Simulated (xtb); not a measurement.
xtb was given this input, a triplet dication of B-trichloroborazine at a distorted geometry that isn't relaxed for this charge (one Cl is bent out of the ring plane). The electronic smearing spreads the holes over several close-lying levels:
```
$ xtb mol.xyz --gfn 2 --chrg 2 --uhf 2 --json

# file mol.xyz
12

Cl    -1.10649196    -1.84293719    -1.64771566
B     -0.95953359    -1.46119950     0.26215245
N     -1.56305259    -0.11276765     0.40979466
B     -0.81681400     1.07137412     0.39637990
Cl    -1.58329854     2.62309703     0.55450241
N      0.60918933     0.98761877     0.32062072
B      1.29129520    -0.25970843     0.28710138
Cl     3.02849275    -0.32241355     0.32126765
N      0.53610941    -1.44407671     0.30613104
H     -2.56746590    -0.05596115     0.49105826
H      1.14733329     1.84103989     0.36335792
H      1.01173361    -2.33451739     0.28466587
```

### Question
Estimate the total energy that GFN2-xTB (xtb 6.7.1) returns for this input.

### Answer
-726.6525 eV

### Question
Give the partial charges in atom order at the level GFN2-xTB.

### Answer
Cl1 0.21, B2 0.40, N3 -0.19, B4 0.34, Cl5 0.23, N6 -0.19, B7 0.33, Cl8 0.22, N9 -0.18, H10 0.28, H11 0.27, H12 0.29
